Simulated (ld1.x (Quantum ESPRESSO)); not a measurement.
## Scattering properties, PAW potential for Np

ld1.x (Quantum ESPRESSO) 7.5 input, shortened:

```
&input
   title='Np', zed=93., rel=2, dft='PZ', iswitch=3,
   config='[Rn] 5f3.5 6d1.5 7s2 7p0', rel_dist='average'
 /
 &inputp
   pseudotype=3, lpaw=.true., tm=.true., lloc=-1, rcloc=2.85,
   nlcc=.true., new_core_ps=.true., rcore=1.20,
   which_augfun='BESSEL', rmatch_augfun=0.85
 /
8
6S  1  0   2.00   0.00  1.80  2.05  0.0
7S  2  0   2.00   0.00  1.80  2.05  0.0
6P  2  1   6.00   0.00  2.45  3.15  0.0
7P  3  1   0.00   0.00  2.45  3.15  0.0
6D  3  2   1.50   0.00  3.20  3.85  0.0
6D  3  2   0.00   1.80  3.20  3.85  0.0
5F  4  3   3.50   0.00  1.15  1.55  0.0
5F  4  3   0.00   1.05  1.15  1.55  0.0
 &test
   configts(1)='5f3.5 6s2 6p6 6d1.5 7s2 7p0'
 /
```

Open shells are filled in proportion to 2j + 1 (rel_dist='average').

The phase is arctan(r·u′/u) with u = r·R(r), unwrapped; energies in Ry, scanned from -6 to 5 Ry. A pole is an energy at which the radial function vanishes at the test radius. The pseudo phase is shifted by a multiple of π to meet the all-electron one at the reference energy, and phase errors are pseudo minus all-electron; the curves can meet again beyond the range given. Levels narrower than the energy grid can be missing from the lists of poles.

Q: For each channel, where are the poles, and over which energies does the pseudopotential scatter like the atom?

A:

```csv
channel,radius (bohr),reference energy (Ry),"poles, all-electron","poles, pseudo",unbroken range about the reference energy with phases within 0.05 rad,phase error 1 Ry above the reference energy (rad)
s,4.21,-0.34,"0.26, 3.78","0.26, 3.76",the whole range,-0.000
p1/2,4.21,-0.13,"-2.39, 0.85, 4.53","-2.39, 0.71, 1.85",below 0.8,-0.064
p3/2,4.21,-0.08,"-1.65, 1.25","-1.65, 1.13, 4.91",-1.1 to 1.7,-0.021
d3/2,4.21,-0.23,"-0.03, 2.55","-0.03, 2.53",below 3.5,-0.015
d5/2,4.21,-0.19,"0.05, 2.67","0.05, 2.63",below 3.5,-0.013
f5/2,4.21,-0.47,"-0.46, 1.74, 4.87","-0.46, 1.74, 4.94",below 3.0,+0.000
f7/2,4.21,-0.40,"-0.38, 1.77, 4.92","-0.38, 1.77, 4.99",below 3.1,+0.000
```

The ghost test of this file was not conclusive.

Phases in the p3/2 channel:

| E (Ry) | all-electron | pseudo |
| --- | --- | --- |
| -6.00 | 1.470 | 1.471 |
| -5.48 | 1.466 | 1.466 |
| -4.96 | 1.460 | 1.460 |
| -4.44 | 1.453 | 1.453 |
| -3.92 | 1.444 | 1.444 |
| -3.40 | 1.433 | 1.434 |
| -2.88 | 1.419 | 1.419 |
| -2.36 | 1.397 | 1.398 |
| -1.84 | 1.337 | 1.340 |
| -1.32 | -1.780 | -1.766 |
| -0.80 | -1.872 | -1.879 |
| -0.28 | -2.136 | -2.138 |
| 0.24 | -3.912 | -3.929 |
| 0.76 | -4.575 | -4.594 |
| 1.28 | -4.717 | -4.746 |
| 1.80 | -4.807 | -4.869 |
| 2.32 | -4.931 | -5.205 |
| 2.84 | -5.451 | -7.278 |
| 3.36 | -7.430 | -7.679 |
| 3.88 | -7.706 | -7.774 |
| 4.40 | -7.789 | -7.822 |
| 4.92 | -7.835 | -7.854 |

The run behind this took 3 s (wall time) on one thread (processor not recorded).
